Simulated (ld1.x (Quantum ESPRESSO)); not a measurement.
## Scattering properties, ultrasoft potential for rhenium

```
Element                 : Re (Z = 75)
Generator               : ld1.x (Quantum ESPRESSO) 7.5
Type                    : ultrasoft
Functional              : BP86
Relativity              : scalar-relativistic
Frozen core             : [Kr] 4d10 4f14 5s2
Valence charge          : 13
Reference configuration : 5p6 5d5 6s2 6p0
Partial waves           : 6s (bound): rcut 2.20, rcutus 2.70 bohr; 6s channel at -0.15 Ry: rcut 2.20, rcutus 2.70 bohr; 5p (bound): rcut 1.60, rcutus 1.65 bohr; 6p (bound, empty): rcut 1.60, rcutus 1.65 bohr; 5d (bound): rcut 1.50, rcutus 2.00 bohr; 5d channel at 0.05 Ry: rcut 1.50, rcutus 2.00 bohr
Local potential         : all-electron potential smoothed inside 1.95 bohr (lloc = -2)
Core correction         : a·sin(br)/r model core inside 1.55 bohr
Augmentation charge     : PSQ, radius 1.60 bohr
```

The phase is arctan(r·u′/u) with u = r·R(r), unwrapped; energies in Ry, scanned from -5 to 5 Ry. A pole is an energy at which the radial function vanishes at the test radius. The pseudo phase is shifted by a multiple of π to meet the all-electron one at the reference energy, and phase errors are pseudo minus all-electron; the curves can meet again beyond the range given. Levels narrower than the energy grid can be missing from the lists of poles.

Problem. For each channel, where are the poles, and over which energies does the pseudopotential scatter like the atom?

Solution.

```csv
channel,radius (bohr),reference energy (Ry),"poles, all-electron","poles, pseudo",unbroken range about the reference energy with phases within 0.05 rad,phase error 1 Ry above the reference energy (rad)
s,2.93,-0.45,1.07,"1.06, 2.03",below 1.9,-0.000
p,2.93,-0.10,"-3.44, 2.45","-3.44, 2.44",the whole range,-0.000
d,2.93,-0.40,"-0.08, 4.86","-0.08, 4.88",the whole range,-0.000
```

Phases in the p channel:

```tsv
E (Ry)	all-electron	pseudo
-5.00	1.405	1.405
-4.48	1.392	1.392
-3.96	1.369	1.369
-3.44	-1.569	-1.569
-2.92	-1.768	-1.768
-2.40	-1.802	-1.802
-1.88	-1.842	-1.842
-1.36	-1.901	-1.901
-0.84	-2.009	-2.009
-0.32	-2.265	-2.265
0.20	-3.141	-3.141
0.72	-4.181	-4.181
1.24	-4.495	-4.495
1.76	-4.622	-4.622
2.28	-4.694	-4.694
2.80	-4.747	-4.747
3.32	-4.794	-4.794
3.84	-4.845	-4.845
4.36	-4.912	-4.914
4.88	-5.028	-5.031
```

The run behind this took 1.5 s of wall time on one thread (processor not recorded).
